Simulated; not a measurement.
Ionisation ladder of lawrencium, from Lr61+ to Lr65+. Each ion is in the ground configuration listed by NIST, and IE = E(next ion) - E(this ion). Method: scalar-relativistic Kohn-Sham, PBEsol, spin-unpolarised, spherical densities, point nucleus; computed with a radial shooting solver on a logarithmic mesh with Libxc functionals.

| species | configuration | E (hartree) | IE, Delta-SCF (eV) | <r> HOMO (bohr) | IE, NIST (eV) | kind | error (eV) |
|---|---|---|---|---|---|---|---|
| Lr61+ | [Kr] 4d6 | -34554.5470 | 4130.9 | 0.265 | 4082 | theory | +48.9 |
| Lr62+ | [Kr] 4d5 | -34402.7408 | 4218.5 | 0.264 | 4165 | theory | +53.5 |
| Lr63+ | [Kr] 4d4 | -34247.7127 | 4306.7 | 0.262 | 4360 | theory | -53.3 |
| Lr64+ | [Kr] 4d3 | -34089.4429 | 4395.5 | 0.261 | 4448 | theory | -52.5 |
| Lr65+ | [Kr] 4d2 | -33927.9122 | 4484.7 | 0.260 | 4540 | theory | -55.3 |

Reference values: NIST Atomic Spectra Database (exp. = measured, semi-emp. = semi-empirical, theory = theoretical value adopted there). The ionisation energy per charge of the ion left behind rises most, in proportion, at Lr62+ ([Kr] 4d5), from 66.627 to 66.961 eV. Spin polarisation and multiplet splitting are left out, so open shells lie too high by an amount that depends on their filling. Spin-orbit splitting is averaged out at the scalar-relativistic level.

Beside tabulated values, note that spin-unpolarised runs miss the spin-polarisation part of the exchange energy of open shells, and scalar-relativistic runs lack spin-orbit coupling.

Run times: 6 timed runs behind this took 0.12 to 3.4 s of wall time each (median 0.12 s), on one thread (processor not recorded).
